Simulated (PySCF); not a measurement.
Al(H)2(Me)(AsH3) (CH8AlAs), SMILES [AsH3].[CH3][AlH2] (of its parts, which are bonded in the computed structure), neutral, multiplicity 1. Atoms are numbered in the order given.

```xyz
11

Al     0.7903    -1.3660     0.0000
H      1.6133    -1.2469     1.3687
H      1.6133    -1.2469    -1.3687
C     -0.9472    -2.3058     0.0000
H     -0.7904    -3.3995     0.0000
H     -1.5555    -2.0766    -0.8921
H     -1.5555    -2.0766     0.8921
As    -0.0880     1.0985     0.0000
H     -0.9556     1.5766     1.1346
H     -0.9556     1.5766    -1.1346
H      0.8978     2.2363     0.0000
```
Charge 0, spin multiplicity 1.

Coordinates come from a ωB97X-D3(BJ)/def2-SVP optimisation. The structure was generated by enumeration; whether it is a known compound was not checked.

All values below come from PBE/pcSseg-1 run with PySCF.

GIAO shieldings, no solvent; atoms alike by connectivity are averaged. δ = σ(ref) − σ: ¹H against TMS (σ = 31.49 ppm); ¹³C against TMS (σ = 182.0 ppm); ⁷⁵As against AsH3 (σ = 1870.9 ppm), references at their B3LYP-D3(BJ)/def2-TZVP geometries, non-relativistic.

```csv
atoms,nucleus,count,δ (ppm)
"H2, H3",¹H,2,4.65
"H9, H10, H11",¹H,3,[?]
"H5, H6, H7",¹H,3,[?]
C4,¹³C,1,-12.0
As8,⁷⁵As,1,140.2
```

Task: What belongs in the gaps? (Estimate from the structure and the level; the computed values follow.)

Result: 
- H5, H6, H7, δ (ppm): -0.18
- H9, H10, H11, δ (ppm): 3.72
